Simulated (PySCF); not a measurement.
Isomers of C9H8ClN, from PBE0-D3(BJ)/def2-SVP geometry optimisation, gas phase in PySCF. One conformer each, no zero-point energy, no frequencies.

Question: Which isomer lies lower at this level?
A. `[CH2:1]=[CH:2]/[N:3]=[CH:4]/[c:5]1[cH:6][cH:7][cH:8][cH:9][c:10]1[Cl:11]` with C1–C2–N3–C4 180°, N3–C4–C5–C6 0°: A = 1516, B = 590.6, C = 425.0 MHz, dipole 0.86 D
B. `Cc1ccc2cc(Cl)ccn12`: A = 2608, B = 582.0, C = 477.2 MHz, dipole 2.30 D

Answer: B. That is `CC1=CC=C2C=C(Cl)C=CN12`, 25.5 kcal/mol below the other.

```tsv
SMILES	mapped SMILES	E (Eh)	relative (kcal/mol)	relative (kJ/mol)	dipole (D)
Cc1ccc2cc(Cl)ccn12	[CH3:1][c:2]1[cH:3][cH:4][c:5]2[cH:6][c:7]([Cl:8])[cH:9][cH:10][n:11]12	-861.69113	0.0	0.0	2.30
C=C/N=C/c1ccccc1Cl	[CH2:1]=[CH:2]/[N:3]=[CH:4]/[c:5]1[cH:6][cH:7][cH:8][cH:9][c:10]1[Cl:11]	-861.65047	25.5	106.8	0.86
```

As drawn, the higher has a C=N bond and a C=C bond outside aromatic rings, which the lower lacks.

Cost: of two timed runs behind this (PBE0-D3(BJ)/def2-SVP geometry optimisation; inputs of 19 atoms), the shorter took 3.3 min of wall time and the longer 3.8 min, on one thread (processor not recorded).
